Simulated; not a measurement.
Reactions of CH₅GeNO, SMILES `[NH2][GeH2][CH]=O`.

Program: an electronic-structure code. Geometries: PBE0-D4/def2-TZVP. ΔE: electronic, gas phase. CCSD(T)/CBS is the MP2 limit (def2-TZVPP, def2-QZVPP) plus CCSD(T) − MP2 in def2-TZVPP, frozen cores. This one scheme is used for every species, atoms too. DFT in def2-TZVPP. B3LYP here is the variant with VWN-RPA as its local correlation; programs differ in this. No spin–orbit coupling; open shells (•) take unrestricted orbitals. Spin–orbit coupling would lower the free atoms: a little for C, O; clearly for Ge. For Ge outer-core shells are correlated without core-valence functions, so the limit isn't a true one: a few kJ/mol of doubt a bond, and 10 to 20 or more in all where bonds break to atoms. Scalar relativity is left out up to krypton. Each species was taken in one conformer, which may not be the lowest.

| reaction | PBE-D4 (kcal/mol) | B3LYP-D4 (kcal/mol) | r2SCAN-D4 (kcal/mol) | CCSD/CBS(def2) (kcal/mol) |
| --- | --- | --- | --- | --- |
| `[NH2][GeH2][CH]=O` + `CO[SiH](N)Cl` → `[NH2][GeH2][O][SiH](N)Cl` + `CC=O` | -39.7 | -41.3 | -42.6 | -42.5 |
| `[NH2][GeH2][CH]=O` + `C=C(O)[SiH3]` → `C=C(O)[SiH2]C=O` + `[NH2][GeH3]` | -1.6 | -1.8 | -1.7 | -1.7 |
| `[NH2][GeH2][CH]=O` + HCl → `O=[CH][GeH2][Cl]` + NH₃ | -18.6 | -18.5 | -18.8 | -17.2 |
| `[NH2][GeH2][CH]=O` → `C[O][Ge][NH2]` | -33.3 | -35.0 | -32.7 | -33.7 |
| `[NH2][GeH2][CH]=O` + H₂ → `O=[CH][GeH3]` + NH₃ | -5.2 | -4.9 | -4.7 | -5.2 |
| `[NH2][GeH2][CH]=O` + H–F → `[NH2][GeH2][F]` + `C=O` | -21.7 | -24.4 | -24.4 | -23.9 |
| `[NH2][GeH2][CH]=O` → C• + Ge• + 5 H• + N• + O• | 752.9 | 734.8 | 733.9 | 722.7 |
| `[NH2][GeH2][CH]=O` + `NBN` → `NBNC=O` + `[NH2][GeH3]` | -13.5 | -13.1 | -14.6 | -11.4 |
| `[NH2][GeH2][CH]=O` → `NC=O` + `[GeH2]` | 20.9 | 19.1 | 24.4 | 24.5 |
| `[NH2][GeH2][CH]=O` + NH₃ → `[NH2][GeH2][NH2]` + `C=O` | -4.9 | -6.7 | -6.5 | -8.3 |

Question: Give the CCSD(T)/CBS values in the same order. (Best estimate.)

Answer: Computed: -42.6, -1.7, -17.2, -33.5, -4.4, -23.1, 736.5, -11.5, 25.7, -7.9 kcal/mol.

Largest T1 diagnostic: 0.016, for `NC=O`.

Wall times of runs on species here (2 to 13 atoms): PBE-D4/def2-TZVPP single point (21 runs), 0.1 to 6.5 s each on 2 to 4 threads, plus one NVIDIA H100 GPU for one of the runs; PBE0-D4/def2-TZVP vibrational analysis (19 runs), 0.15 s to 4.6 min each on 2 to 4 threads. They ran on various AMD EPYC, Arm Neoverse and Intel Xeon processors (where recorded). Some hosts and some GPUs were shared with other jobs. The program was a development build.
